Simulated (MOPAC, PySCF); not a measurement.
CH3F3Si, SMILES `F[Si](F)(F)C`, neutral singlet in the gas phase. 

Cartesian coordinates (Å):
SMILES: C[Si](F)(F)F
```xyz
8

C     -0.9961    -0.0325    -0.0353
Si     0.8411     0.0274     0.0298
F      1.4972    -0.4553    -1.3450
F      1.3744     1.5070     0.3124
F      1.4224    -0.9116     1.1846
H     -1.3403    -1.0574    -0.2303
H     -1.4253     0.3030     0.9188
H     -1.3736     0.6194    -0.8350
```
Charge 0, multiplicity 1.

All levels are single points at this geometry (PBE-D3(BJ)/def2-TZVP); Pople sets use spherical d functions. Orbital energies aren't observables, and empty levels follow the basis.

| level | HOMO (eV) | LUMO (eV) | gap (eV) | dipole (D) | vertical IE, Delta-SCF (eV) |
|---|---|---|---|---|---|
| PBE-D3(BJ)/def2-TZVP in PySCF | -8.90 | -0.07 | 8.84 | 2.40 | 12.42 |
| B3LYP/3-21G in PySCF | -9.93 | 1.42 | 11.35 | 2.70 | – |
| B3LYP/6-311+G** in PySCF | -10.41 | -0.55 | 9.86 | 2.72 | – |
| B3LYP/6-31G* in PySCF | -9.93 | 1.23 | 11.17 | 2.39 | 12.71 |
| B3LYP/LANL2DZ in PySCF | -10.71 | 0.59 | 11.31 | 3.38 | – |
| BP86/6-31G* in PySCF | -8.67 | 0.65 | 9.32 | 2.30 | – |
| M06-2X/6-31G* in PySCF | -11.61 | 2.45 | 14.06 | 2.41 | – |
| SVWN5/6-31G* in PySCF | -8.70 | 0.41 | 9.11 | 2.42 | 12.38 |
| HF/3-21G in PySCF | -14.23 | 5.58 | 19.82 | 3.07 | – |
| HF/6-31G* in PySCF | -14.14 | 4.98 | 19.12 | 2.57 | 12.63 |
| PM3 in MOPAC | -11.35 | 0.73 | 12.08 | 1.89 | – |
| PM6 in MOPAC | -11.74 | 0.66 | 12.40 | 2.41 | – |
| PM7 in MOPAC | -13.16 | -0.25 | 12.91 | 2.82 | – |
